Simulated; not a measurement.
Neutral dubnium inside a hard spherical wall (all orbitals vanish at R), configuration held at [Rn] 5f14 6d3 7s2 and not refilled when levels cross. All-electron calculation, scalar-relativistic Kohn-Sham, PBE, spin-unpolarised, spherical densities, finite nucleus; Fermi nuclear charge, rms radius 5.96 fm (estimated from 0.836 A^(1/3) + 0.57 fm). Program: a radial shooting solver on a logarithmic mesh with Libxc functionals. Eigenvalues in eV, with the zero of energy where the potential of the charges vanishes at infinity; a dash marks a level that is unbound or too diffuse for the functional's potential to be trusted. A positive occupied level is held by the wall or, in an anion where self-interaction has pushed it up, behind a barrier. The pressure on the wall is -dE/dV.

R (bohr)	E (hartree)	kinetic (hartree)	e(6p)	e(5f)	e(7s)	e(6d)	e(7p, empty)	e(7d, empty)	pressure (GPa)
free	-39448.2252	49650.049	-36.900	-23.494	-6.372	-2.928	-1.200	-	0
20	-39448.2252	49650.049	-36.900	-23.494	-6.372	-2.928	-1.200	-	< 0.0001
15	-39448.2252	49650.049	-36.899	-23.493	-6.371	-2.928	-1.191	1.250	< 0.0001
12	-39448.2251	49650.050	-36.888	-23.482	-6.364	-2.918	-1.141	1.957	0.00142
7	-39448.2056	49650.191	-36.093	-22.661	-5.753	-2.225	0.401	7.799	1.07
6	-39448.1630	49650.447	-35.098	-21.621	-4.869	-1.324	2.161	12.120	4.72
5	-39448.0209	49651.170	-33.009	-19.401	-2.605	0.714	6.307	20.623	23.2
3.5	-39446.7803	49656.537	-24.917	-10.384	11.418	10.573	29.519	58.139	402
2	-39425.2286	49742.590	31.550	44.491	156.76	90.533	220.93	296.14	32100
1.5	-39360.8397	49973.034	157.63	132.23	450.74	256.03	565.87	680.85	273000

Time and hardware: 10 timed runs behind this took 0.23 to 0.28 s of wall time each (median 0.25 s), on one thread of Arm Neoverse N1. The hosts were shared with other jobs, which can slow a run.
